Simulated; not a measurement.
`BN(C)[SiH2]C` + NH₃ → `C[SiH2]N` + `BNC`  (ligand exchange at the Si–N bond)

Calculated with an electronic-structure code (gas phase, PBE0-D4/def2-TZVP geometries, no zero-point term in ΔE). CBS: MP2 limit from def2 TZ/QZ plus the TZ coupled-cluster correction, frozen cores. This one scheme is used for every species. DFT in def2-TZVPP. One conformer a species, not always the lowest.

`BN(C)[SiH2]C`:

Cartesian coordinates in Å:
```
B -1.675 1.235 0.272
N -0.545 0.446 0.485
C -0.489 -0.530 1.566
Si 0.883 0.562 -0.532
C 1.151 -1.005 -1.507
H -2.624 1.113 0.996
H -1.678 2.022 -0.631
H -0.385 -1.549 1.180
H -1.404 -0.481 2.156
H 0.362 -0.336 2.228
H 0.710 1.727 -1.430
H 2.056 0.781 0.362
H 2.049 -0.915 -2.125
H 0.303 -1.202 -2.167
H 1.285 -1.869 -0.853
```

NH₃:

```xyz
4

N    -0.088   -0.134    0.232
H    -0.849    0.340   -0.238
H     0.612    0.566    0.445
H     0.324   -0.772   -0.438
```

`C[SiH2]N`:

Cartesian coordinates in Å:
```
C 0.359 -0.479 -1.265
Si 0.240 0.592 0.265
N -0.788 0.021 1.520
H 1.035 -0.028 -1.997
H -0.619 -0.600 -1.738
H 0.742 -1.474 -1.021
H -0.270 1.931 -0.138
H 1.603 0.727 0.850
H -1.790 0.063 1.424
H -0.512 -0.755 2.099
```

`BNC`:

Z-matrix (Å, degrees):
```
C
N 1 1.444
H 1 1.090 2 109.0
H 1 1.094 2 111.6 3 119.5
H 1 1.094 2 111.6 3 -119.5
B 2 1.383 1 126.9 3 0.1
H 2 1.008 1 113.9 3 -179.9
H 6 1.197 2 118.8 1 180.0
H 6 1.199 2 118.9 1 -0.0
```

| level | ΔE (kJ/mol) |
| --- | --- |
| BLYP-D4 | -5.8 |
| r2SCAN-D4 | -8.3 |
| r2SCANh-D4 | -8.4 |
| SCS-MP2/def2-QZVPP | -4.6 |

(1) What does CCSD(T)/CBS give? (Best estimate.)

(2) What do rigid-rotor, harmonic-oscillator terms from PBE0-D4/def2-TZVP frequencies (298.15 K, 1 bar) make of the CCSD(T)/CBS value? (An estimate is asked.)

Largest T1 diagnostic among the species: 0.012.

## Answers

(1) Computed: -3.5 kJ/mol. The listed levels differ from it by -2.3, -4.8, -4.9, -1.1 kJ/mol.

(2) The program gave: ΔZPE = +2.3 kJ/mol, ΔH = -3.0 kJ/mol, ΔS = 19 J/(mol·K), ΔG = -8.7 kJ/mol. Modes under 50 cm⁻¹ make the entropy rough.

In def2-TZVPP, CCSD(T) changes the Hartree–Fock value by +15.0 kJ/mol (the triples alone add +2.6 kJ/mol) and MP2 changes it by +16.5 kJ/mol. Leaving LDA and LC-ωPBE aside and taking each functional with its dispersion term where it has one, the values, not all of them listed here, spread over 7.9 kJ/mol, from B2PLYP to revPBE-D4. The D4 term adds +10.1 kJ/mol with B3LYP and +5.8 kJ/mol with PBE0; it sums over pairs of atoms, weighted by their polarisabilities, and B3LYP, whose exchange is more repulsive, gets the larger term.

B3LYP here is the variant with VWN-RPA as its local correlation; programs differ in this.

CCSD(T)/CBS has its own doubt, a few kJ/mol and more with outer-core shells, so smaller differences from it don't rank the levels.

Wall times of runs on species here (4 to 15 atoms): LC-wPBE/def2-TZVPP single point (3 runs), 0.75 to 2.8 s each on 2 to 4 threads; revPBE-D4/def2-TZVPP single point (4 runs), 0.56 to 2.2 s each on 2 to 4 threads; PBE-D4/def2-TZVPP single point (4 runs), 0.9 to 2.8 s each on 2 to 4 threads; CCSD(T)/def2-QZVPP single point, 10 s on 2 threads; MP2/def2-QZVPP single point (3 runs), 4.6 to 32 s each on 2 to 4 threads; PBE0-D4/def2-TZVP vibrational analysis (4 runs), 7.5 s to 3.4 min each on 2 to 4 threads. They ran on AMD EPYC 7R13 or Arm Neoverse V2 (where recorded). Some hosts were shared with other jobs. The program was a development build.
